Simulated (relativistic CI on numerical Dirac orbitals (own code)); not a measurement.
Computed by Dirac-Coulomb-Breit CI, separate exchange-only KLI orbitals for each configuration, model QED (radiative potential, 1s self-energy scaled to tabulated hydrogen-like ionisation energies), unscaled Slater integrals (own radial code, finite nucleus).

The strongest absorption lines from the ground level of an ion, among the configurations computed and to levels below about 766 eV (vacuum wavelength in Å, gf): 16.534 (2.6), 28.102 (0.28), 28.458 (5.7), 29.834 (2.5), 31.942 (1.3), 32.992 (0.45), 33.237 (0.22), 33.632 (0.62).

(1) Which ion is it?
A. Ds LXXIII
B. Db LXVIII
C. Th LIII
D. Fm LXIII

Answers

(1) D. Fm LXIII has 38 electrons and the ground level 4s²4p⁶4d² ³F2; the strongest line goes to 4s²4p⁶4d4f ³G°3. The pattern of lines fixes the number of electrons, and along that sequence the line energies rise steadily with the charge (about as its square where n changes within one kind of shell, about linearly where n is kept but much faster in heavy ions where fine structure, which grows about as Z⁴, sets the gap, and irregularly where shells cross), which fixes Z. Configurations outside the model, such as inner-shell arrays, can give stronger lines. At this charge energies of transitions that change n are usually good to better than 1 %, and those within a shell (Δn = 0) to a few per cent.

LS names give the leading component of a level, which can be under half, so a name can repeat, a term be missing and a line seem to break the LS rules.

Timing: the calculation behind this took 2 s on one thread of AMD EPYC 7R43 (Zen 3). The host was shared with other jobs.
